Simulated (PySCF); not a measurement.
Several species in one continuum solvent.

All values: PBE0/pcSseg-1 (PySCF, non-relativistic), each on one gas-phase PBE0-D3(BJ)/def2-SVP geometry that isn't relaxed in the solvent. The solvent is an IEF-PCM continuum (cavity from Bondi-type radii × 1.2). Only the electrostatic response of the medium enters.

Question: Order them by E(solvent) − E(gas) in chloroform (ε = 4.711), most negative first (kcal/mol).
A. `[CH3:1][CH2:2][CH2:3][C@@H:4]1[BH:5][CH2:6][CH2:7][CH2:8]1` with C1–C2–C3–C4 179°, C2–C3–C4–B5 -171°, C3–C4–B5–C6 -146°, C4–B5–C6–C7 -11°, B5–C6–C7–C8 30°, C6–C7–C8–C4 -38°
B. `[CH3:1][O:2][CH2:3][Si@@H:4]([SiH3:5])[SiH2:6][SiH3:7]` with C1–O2–C3–Si4 -178°, O2–C3–Si4–Si5 -52°, C3–Si4–Si6–Si7 -37°
C. `[F:1][CH2:2][Si@@H:3]1[CH2:4][CH2:5][CH2:6][O:7]1` with F1–C2–Si3–C4 -74°, C2–Si3–C4–C5 -95°, Si3–C4–C5–C6 -35°, C4–C5–C6–O7 41°, C5–C6–O7–Si3 -26°

Answer: C (-3.2), B (-1.3), A (-0.7).

```csv
SMILES,charge,ΔE (kcal/mol),polarisation term (kcal/mol),HOMO shift (eV),dipole gas (D),dipole solvent (D),atoms
FC[Si@@H]1CCCO1,0,-3.2,-3.5,+0.06,2.05,2.40,16
COC[Si@@H]([SiH3])[SiH2][SiH3],0,-1.3,-1.4,+0.11,2.12,2.57,21
CCC[C@@H]1BCCC1,0,-0.7,-0.7,+0.09,0.38,0.46,23
```

The polarisation term is half the interaction of the solute with the induced surface charges.

Time and hardware: 6 timed runs behind this (PBE0/pcSseg-1 NMR shielding; inputs of 16 to 23 atoms) took 35 to 77 s of wall time each (median 71 s), on one thread of AMD EPYC 7R43 or Arm Neoverse N1. The hosts were shared, so the times are rough.
